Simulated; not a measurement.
Saddle point of C6H15B, singlet (C₃H₉B ([CH3][B]([CH3])[CH3]) + C₃H₆ (C=CC) → C₆H₁₅B ([CH3][B]([CH3])[CH2][CH]([CH3])[CH3]); bonds formed: B1–C5, C2–C6; bonds broken: B1–C2), PBE0-D4/def2-TZVP structure:

```json
{"atom": "B1", "x (Å)": "-0.1383", "y (Å)": "-0.0483", "z (Å)": "-0.7453"}
{"atom": "C2", "x (Å)": "1.1121", "y (Å)": "0.8940", "z (Å)": "0.2712"}
{"atom": "C3", "x (Å)": "0.7396", "y (Å)": "-0.6611", "z (Å)": "-1.9365"}
{"atom": "C4", "x (Å)": "-1.1682", "y (Å)": "1.1397", "z (Å)": "-1.0476"}
{"atom": "C5", "x (Å)": "-0.8411", "y (Å)": "-1.2428", "z (Å)": "0.1434"}
{"atom": "C6", "x (Å)": "0.1853", "y (Å)": "-0.7406", "z (Å)": "1.0086"}
{"atom": "C7", "x (Å)": "-0.1895", "y (Å)": "-0.1345", "z (Å)": "2.3247"}
{"atom": "H8", "x (Å)": "0.6475", "y (Å)": "1.6730", "z (Å)": "0.8705"}
{"atom": "H9", "x (Å)": "2.0191", "y (Å)": "0.5400", "z (Å)": "0.7601"}
{"atom": "H10", "x (Å)": "1.4348", "y (Å)": "1.3362", "z (Å)": "-0.6729"}
{"atom": "H11", "x (Å)": "0.0972", "y (Å)": "-1.1998", "z (Å)": "-2.6412"}
{"atom": "H12", "x (Å)": "1.4971", "y (Å)": "-1.3752", "z (Å)": "-1.5918"}
{"atom": "H13", "x (Å)": "1.2674", "y (Å)": "0.1132", "z (Å)": "-2.5063"}
{"atom": "H14", "x (Å)": "-0.6797", "y (Å)": "1.9983", "z (Å)": "-1.5234"}
{"atom": "H15", "x (Å)": "-1.6814", "y (Å)": "1.5140", "z (Å)": "-0.1547"}
{"atom": "H16", "x (Å)": "-1.9456", "y (Å)": "0.7837", "z (Å)": "-1.7321"}
{"atom": "H17", "x (Å)": "-0.6846", "y (Å)": "-2.2267", "z (Å)": "-0.2837"}
{"atom": "H18", "x (Å)": "-1.8645", "y (Å)": "-1.0361", "z (Å)": "0.4406"}
{"atom": "H19", "x (Å)": "1.1013", "y (Å)": "-1.3208", "z (Å)": "1.0164"}
{"atom": "H20", "x (Å)": "-1.0273", "y (Å)": "0.5564", "z (Å)": "2.2114"}
{"atom": "H21", "x (Å)": "0.6377", "y (Å)": "0.3854", "z (Å)": "2.8100"}
{"atom": "H22", "x (Å)": "-0.5190", "y (Å)": "-0.9481", "z (Å)": "2.9786"}
```

Energies are electronic, without zero-point energy. Barriers and step energies count from the start structure reached by relaxing down the imaginary mode; all methods use the PBE0-D4 structures, on which another method's saddle can fall below an end. Computed with an electronic-structure code (basis: def2-TZVPP, with def2-QZVPP for the basis limit); correlated methods freeze the cores. B3LYP uses VWN-RPA correlation. Extrapolation: Hartree–Fock as exp(−7.88 √X), correlation as X^−2.97.

| method | barrier (eV) | step energy (eV) |
| --- | --- | --- |
| SPW92 | ? | -1.193 |
| PBE-D4 | 0.890 | -0.847 |
| BLYP-D4 | ? | -0.599 |
| r2SCAN-D4 | 1.013 | -0.863 |
| B97M-V | 1.183 | -0.826 |
| PBE0-D4 | 0.952 | -0.968 |
| B3LYP-D4 | ? | -0.714 |
| r2SCAN0-D4 | 1.040 | -0.957 |
| BHLYP-D4 | 1.481 | -0.821 |
| CAM-B3LYP-D4 | 1.337 | -0.831 |
| wB97X-V | 1.135 | -0.953 |
| wB97M-V | 1.119 | -0.866 |
| B2PLYP | 1.299 | -0.776 |
| PBE-QIDH | 0.935 | -1.050 |
| RPA on PBE | 1.098 | -0.836 |
| HF | 2.139 | -0.679 |
| MP2 | 0.910 | -0.938 |
| CCSD | 1.287 | -0.856 |
| CCSD(T) | 1.127 | -0.848 |

Q: Fill in the withheld barriers. (An estimate is asked for; the value comes from the calculation.)

A: By the calculation: BLYP-D4 1.315; SPW92 0.414; B3LYP-D4 1.352 eV. Each is the energy of the saddle less that of the start structure, by the same method.

For comparison, the barrier by CCSD(T) at an estimated basis limit (MP2 extrapolated from triple and quadruple zeta, plus CCSD(T) − MP2 in triple zeta) is 1.146 eV.

T1 diagnostic: at most 0.011.

Labels in which every atom is bracketed show which atoms are joined, not bond orders.

For scale, one of the runs: CCSD(T)/def2-TZVPP, 427 basis functions, launched by `dft run in.yaml --threads 4 --pin off --events-out ev --progress --plain --max-ram 66560MiB --backend cuda --devices 0, --max-vram 37GiB`. The run took 37 s on 4 CPU threads of an AMD EPYC 7R13 and a share of one NVIDIA H100 (shared host), with 0.89 GiB of host memory at its peak.
